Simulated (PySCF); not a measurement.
InH2(OEt), C2H7InO.
Geometry (PBE0-D3(BJ)/def2-SVP, Å), atoms numbered from 1 in this order:
```xyz
11
C2H7InO angstrom
In     1.0962    1.6209   -0.9656
H      2.6841    2.2185   -1.2076
H     -0.4577    2.1446   -1.4803
O      1.2414   -0.0263    0.1662
C      0.2852   -0.9103    0.6494
C     -1.1498   -0.6001    0.2697
H      0.5296   -1.9349    0.3000
H      0.3563   -0.9521    1.7561
H     -1.8392   -1.3486    0.6912
H     -1.4605    0.3891    0.6462
H     -1.2855   -0.6007   -0.8251
```

Computed, not measured: PBE0-D3(BJ)/def2-SVP geometry optimisation, gas phase, def2 core potentials past Kr (PySCF).

(1) Which atoms are bound to In1, and at what distances?

(2) List the angles at In1.

(3) What is the shape at In1?

(4) What are the other bond lengths?

(5) Give some angles away from the centre.

(6) What are the rotational constants (commonest isotopes, rigid rotor)?

## Answers

(1) 3 atoms: H2 1.714 Å, H3 1.719 Å, O4 2.004 Å. The nearest atom not counted as bound is C5, at 3.11 Å.

(2) 
```csv
angle,degrees,distance of the outer atoms (Å)
H2–In1–H3,133.6,3.15
H3–In1–O4,119.0,3.21
H2–In1–O4,107.4,3.00
```

(3) Planar: angles 133.6°, 119.0° and 107.4°, sum 360.0°, 0.00 Å off the plane of its three neighbours.

(4) O4–C5 1.389 Å; C5–C6 1.517 Å; C5–H7, C5–H8 1.110 Å; C6–H9, C6–H10, C6–H11 1.103 Å.

(5) In1–O4–C5 132.1°, O4–C5–C6 115.7°.

(6) A = 11312, B = 1906, C = 1665 MHz: a near-prolate asymmetric top.

Point group: Cs (tolerance 0.08 Å). Charge 0, singlet. No PBE0-D3(BJ)/def2-SVP frequencies stand behind this structure, so it isn't proved a minimum.

One conformer stands for the species.

The PBE0-D3(BJ)/def2-SVP geometry optimisation behind this (11 atoms in its input) took 22 s of wall time on one thread (processor not recorded).
